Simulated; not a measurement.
Q: All-electron atom: the curium ion Cm3+ in [Rn] 5f6 7s1 (not the ground configuration). Calculated with a radial shooting solver on a logarithmic mesh with Libxc functionals: Dirac Kohn-Sham, BLYP, spin-unpolarised, spherical densities, finite nucleus; open shells fill j = l - 1/2 first; Fermi nuclear charge, rms radius 5.8153 fm.

Spin-orbit splittings of the eigenvalues, e(l+1/2) - e(l-1/2), with zeta = 2 splitting/(2l+1) and mean radii in bohr:

shell  occ.  splitting (eV)  zeta (eV)  <r> j=l-1/2  <r> j=l+1/2
2p        6            4740       3160      0.04254      0.05333
3p        6            1104      736.2       0.1292       0.1486
3d       10           218.5      87.41       0.1278       0.1334
4p        6               ?          ?       0.2961       0.3337
4d       10           53.30      21.32       0.3287       0.3397
4f       14           14.39      4.112       0.3250       0.3303
5p        6           73.42      48.95       0.6348       0.7142
5d       10           11.00      4.402       0.7879       0.8151
5f        6           1.506     0.4302        1.150        1.177
6p        6           12.85      8.564        1.465        1.683
6d        0           1.122     0.4488        2.265        2.353
7p        0           2.314      1.542        3.441        3.828

Estimate the 4p splitting.

A: 294.1 eV (zeta = 196.1 eV).

Time and hardware: the run behind this needed 0.2 s of wall time on one thread (processor not recorded).
